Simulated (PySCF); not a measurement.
Isomers of C4HF5. Method: TDDFT B3LYP/def2-SVPD, vertical, gas phase, core orbitals frozen in the response in PySCF 2.14.0, density-fitted response routines. Geometries: GFN2-xTB; one conformer of each isolated species. Triplets are in the Tamm–Dancoff approximation.

A. `C1(F)[C@H](C(C=1F)(F)F)F`
B. `F/C=C(/F)C(F)=C(F)F`
C. `FC1=C[C@@]1(F)C(F)(F)F`
D. `FC(F)(F)C1=CC1(F)F`

Lowest singlet levels (six at most, fewer where fewer were computed) with oscillator strengths:

1. 226 nm (f 0.266); 214 nm (f 0.040); 193 nm (f 0.006); 188 nm (f 0.049); 172 nm (f 0.016); 170 nm (f 0.051); T1 3.30 eV
2. 177 nm (f 0.005); 164 nm (f 0.063); 158 nm (f 0.024); 154 nm (f 0.025); 146 nm (f 0.045); 142 nm (f 0.002); T1 5.11 eV
3. 222 nm (f 0.001); 168 nm (f 0.140); 162 nm (f 0.000); 148 nm (f 0.003); 142 nm (f 0.002); 139 nm (f 0.008); T1 4.80 eV
4. 175 nm (f 0.026); 173 nm (f 0.009); 163 nm (f 0.201); 151 nm (f 0.004); 150 nm (f 0.019); 147 nm (f 0.042); T1 4.76 eV

Problem. Which spectrum belongs to which structure?

Solution. 1 = B, 2 = C, 3 = D, 4 = A.
- A: S1 at 7.09 eV, HOMO→LUMO+1 (68%), HOMO-1→LUMO (19%), HOMO→LUMO (11%); Löwdin shares by element: HOMO carbon 56% or more, fluorine 26% or more (atoms not listed hold the other 18%); LUMO carbon 62% or more, fluorine 18% or more (atoms not listed hold the other 20%); HOMO -8.68 and LUMO -1.12 eV.
- B: S1 at 5.48 eV, HOMO→LUMO (87%); Löwdin shares by element: HOMO carbon 67% (atoms not listed hold the other 33%); LUMO carbon 73% (atoms not listed hold the other 27%); HOMO -7.20 and LUMO -1.65 eV.
- C: S1 at 6.99 eV, HOMO-1→LUMO (85%), HOMO→LUMO (12%); Löwdin shares by element: HOMO carbon 69% or more, fluorine 12% or more (atoms not listed hold the other 19%); LUMO carbon 70% or more, fluorine 10% or more, hydrogen 8%; HOMO -9.03 and LUMO -1.06 eV.
- D: S1 at 5.58 eV, HOMO→LUMO (100%); Löwdin shares by element: HOMO carbon 39% or more, fluorine 33% or more (atoms not listed hold the other 27%); LUMO carbon 78% or more, hydrogen 6% (atoms not listed hold the other 15%); HOMO -9.10 and LUMO -2.08 eV; point group Cs, 1 of its 6 listed states under f = 0.0005.
A and C have S1 within 0.11 eV of each other; their strongest listed levels stand at 7.59 eV (f 0.201) and 7.54 eV (f 0.063).
B and D have S1 within 0.11 eV of each other; their strongest listed levels stand at 5.48 eV (f 0.266) and 7.39 eV (f 0.140).

Run times: 4 timed runs behind this (TDDFT B3LYP/def2-SVPD; inputs of 10 atoms) took 33 to 75 s of wall time each, on one thread of Arm Neoverse N1 or Arm Neoverse V2. The hosts were shared with other jobs, which can slow a run.
